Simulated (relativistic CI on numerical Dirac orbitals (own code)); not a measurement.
# Slater and spin-orbit integrals, Bk XCIII

These numbers are calculated, not measured: Dirac-Coulomb-Breit CI, KLI orbitals optimised for each configuration, model QED (radiative potential, 1s self-energy scaled to tabulated hydrogen-like ionisation energies), unscaled Slater integrals (own radial code, finite nucleus).

Slater integrals F^k, G^k are unscaled and averaged over j, outside the closed core 1s2; ζ comes from projecting the Hamiltonian with its Breit term on Σ l·s of the shell.

- 2s²2p: ζ(2p) = 2.8669e+07 cm⁻¹; <r>(2p) = 0.04696, <r^2>(2p) = 0.002734 (bohr units).
- 2s2p²: F^2(2p,2p) = 1.9424e+06, G^1(2s,2p) = 2.1697e+06, ζ(2p) = 2.8648e+07 cm⁻¹; <r>(2s) = 0.0504, <r^2>(2s) = 0.003073, <r>(2p) = 0.04697, <r^2>(2p) = 0.002735 (bohr units).
- 2p³: F^2(2p,2p) = 1.941e+06, ζ(2p) = 2.8627e+07 cm⁻¹; <r>(2p) = 0.04701, <r^2>(2p) = 0.002739 (bohr units).

Averages of the first 10 configurations, taken without configuration mixing, which lowers the lowest level and can move excited configurations by several eV; other configurations of the list can lie among them:

| Configuration | Parity | States | Average energy above the lowest level (eV) |
| --- | --- | --- | --- |
| 2s²2p | odd | 6 | 3556.9 |
| 2s2p² | even | 30 | 7508.4 |
| 2p³ | odd | 20 | 11551.4 |
| 2s²3s | even | 2 | 20706.4 |
| 2s²3p | odd | 6 | 21895.3 |
| 2p²3s | even | 30 | 28618.6 |
| 2s²3d | even | 10 | 22716.6 |
| 2p²3p | odd | 90 | 29786.0 |
| 2p²3d | even | 150 | 30609.2 |
| 2s2p3s | odd | 24 | 24616.6 |

The calculation behind this took 0.54 s of wall time on one thread (processor not recorded).
